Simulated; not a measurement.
Gas-phase reaction R1 + 6 R2 → 9 P1, each structure at its B3LYP-D3(BJ)/def2-SVP stationary point, reached from a drawn start (curvature not checked).
R1, O9W3 (SMILES [O][W]1([O])[O][W]([O])([O])[O][W]([O])([O])[O]1) (charge 0, multiplicity 1, Z-matrix in Å and degrees):
```
O
W 1 1.9130
O 2 1.7092 1 111.65
O 2 1.7092 3 107.87 1 123.05
W 1 1.9130 2 137.67 3 -119.47
O 5 1.7092 1 111.65 2 119.47
O 5 1.7092 6 107.87 1 -123.05
O 2 1.9131 3 111.66 4 123.06
W 8 1.9130 2 137.66 3 119.51
O 9 1.7092 8 111.66 2 -119.55
O 9 1.7092 10 107.87 8 123.05
O 9 1.9130 10 111.66 11 123.05
```
R2: F6W (SMILES [F][W]([F])([F])([F])([F])[F]), charge 0, multiplicity 1.
P1, F4OW (SMILES [O][W]([F])([F])([F])[F]) (charge 0, multiplicity 1, Z-matrix in Å and degrees):
```
W
O 1 1.6821
F 1 1.8629 2 105.13
F 1 1.8629 2 105.13 3 90.00
F 1 1.8629 2 105.13 4 -180.00
F 1 1.8629 2 105.13 4 90.00
```

P less R. No zero-point or thermal terms; singlets are restricted closed shells; no spin–orbit coupling. The spin states of the d-block species are the ones drawn and need not be the lowest.

Frozen-core correlation throughout.

Programs: an electronic-structure code. All values are computed, each at the level named. Elements past Kr take the def2 small-core potentials, without spin–orbit coupling.

Total energies in hartree:

```
structure  PBE/def2-TZVPP  PBE0/def2-TZVPP  CCSD(T)/def2-SVP
---------  --------------  ---------------  ----------------
R1            -878.748777      -878.478105       -875.133412
R2            -666.240717      -666.146394       -664.104625
P1            -541.806966      -541.715214       -539.985499
```

Work out the reaction energy at each level in kJ/mol (1 hartree = 2625.49964 kJ/mol), and say how far PBE/def2-TZVPP lies from CCSD(T)/def2-SVP.


- PBE/def2-TZVPP: 9 × (-541.806966) − (-878.748777) − 6 × (-666.240717) = -0.069615 hartree = -182.8 kJ/mol
- PBE0/def2-TZVPP: 9 × (-541.715214) − (-878.478105) − 6 × (-666.146394) = -0.080457 hartree = -211.2 kJ/mol
- CCSD(T)/def2-SVP: 9 × (-539.985499) − (-875.133412) − 6 × (-664.104625) = -0.108329 hartree = -284.4 kJ/mol
PBE/def2-TZVPP less CCSD(T)/def2-SVP: 101.6 kJ/mol. CCSD(T)/def2-SVP is only the level counted from, and no exact or measured value. The two levels differ in basis as well as in method, and def2-SVP is small for correlated energies, so this difference is not the functional's alone.
